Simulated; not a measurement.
The radon ion Rn42+, configuration [Kr] 4d8 (the NIST ground configuration).

All-electron calculation, scalar-relativistic Kohn-Sham, PBEsol, spin-polarised, spherical densities, finite nucleus; open shells are filled with parallel spins first (spin-orbit coupling, left out, can overturn this in heavy ions); Fermi nuclear charge, rms radius 5.6915 fm. Program: a radial shooting solver on a logarithmic mesh with Libxc functionals.

Energy parts (eV):
total: -610499.13
kinetic: 703814.94
electron-nucleus: -1445281.25
Hartree: 140120.23
exchange-correlation: -9153.04

Orbitals (lengths in bohr, moments of r in powers of bohr):
orbital  occ.  eigenvalue (eV)  <1/r>
1s up       1        -100398.4  109.2
1s down     1        -100398.3  109.2
2s up       1        -19827.14  25.69
2s down     1        -19824.59  25.69
2p up       3        -17107.63  22.18
2p down     3        -17105.46  22.18
3s up       1        -6256.619  9.585
3s down     1        -6255.212  9.586
3p up       3        -5484.427  8.582
3p down     3        -5482.889  8.583
3d up       5        -4754.427  8.014
3d down     5        -4752.236  8.014
4s up       1        -2715.466  4.493
4s down     1        -2709.909  4.492
4p up       3        -2438.056  4.097
4p down     3        -2432.610  4.095
4d up       5        -2151.494  3.811
4d down     3        -2146.013  3.809

The highest occupied level is 4d down at -2146.0 eV. The density falls to 0.001 e/bohr^3 at r = 0.97 bohr. Summed over all electrons, <r^2> = 2.720 bohr^2, which gives a Langevin (diamagnetic) susceptibility term of -2.15 x 10^-6 cm^3/mol.

The calculation behind this took 0.37 s (wall time) on one thread (processor not recorded).
